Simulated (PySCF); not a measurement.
Compound: 1-chloro-4-fluorobenzene, C6H4ClF.
Z-matrix (Å and degrees, GFN2-xTB geometry), rows numbered from 1:
```
F 
C   1  1.3474
C   2  1.3837  1  119.04
C   3  1.3831  2  118.94  1  -179.96
C   4  1.3870  3  119.58  2     0.02
Cl  5  1.7270  4  119.48  3   179.97
C   5  1.3869  4  121.05  3    -0.06
C   7  1.3830  5  119.55  4     0.00
H   3  1.0783  2  119.93  1    -0.02
H   4  1.0781  3  120.35  2  -179.96
H   7  1.0783  5  120.07  4  -179.90
H   8  1.0781  2  119.92  1    -0.07
```

The closed-shell ground state was solved at several levels (PySCF, density fitting, gas phase, non-relativistic).

```csv
level,basis functions,total energy (Eh),HOMO (eV),LUMO (eV),gap (eV),dipole (D)
PBE0/def2-SVPD,202,-790.2039,-7.21,-0.94,6.27,0.16
PBE0/pcSseg-1,163,-790.5086,-7.19,-0.89,6.30,0.18
```

Q: What might CAM-B3LYP/def2-SVPD (202 basis functions) give for the same quantities?

A: Total energy -790.5789 Eh, HOMO -8.42 eV, LUMO 0.14 eV, gap 8.56 eV, dipole 0.10 D.

Q: Over all these levels, which gives the widest orbital gap and which the narrowest?

A: CAM-B3LYP/def2-SVPD (range-separated hybrid) has the widest, 8.56 eV, and PBE0/def2-SVPD (global hybrid, 25 % exact exchange) the narrowest, 6.27 eV. The two share the basis. From the narrowest to the widest the HOMO moves by -1.21 eV and the LUMO by +1.08 eV.

Q: How far do the dipole and the HOMO energy spread over the levels?

A: The dipole runs from 0.10 to 0.18 D (mean 0.15 D) and the HOMO from -8.42 to -7.19 eV.

Wall times with 12 atoms in the input: PBE0/pcSseg-1 NMR shielding, 23 s; TDDFT PBE0/def2-SVPD, 35 s; TDDFT CAM-B3LYP/def2-SVPD, 38 s. They ran on one thread of Arm Neoverse V1. The times give a sense of scale, and aren't a controlled comparison. The hosts were shared with other jobs, which can slow a run.
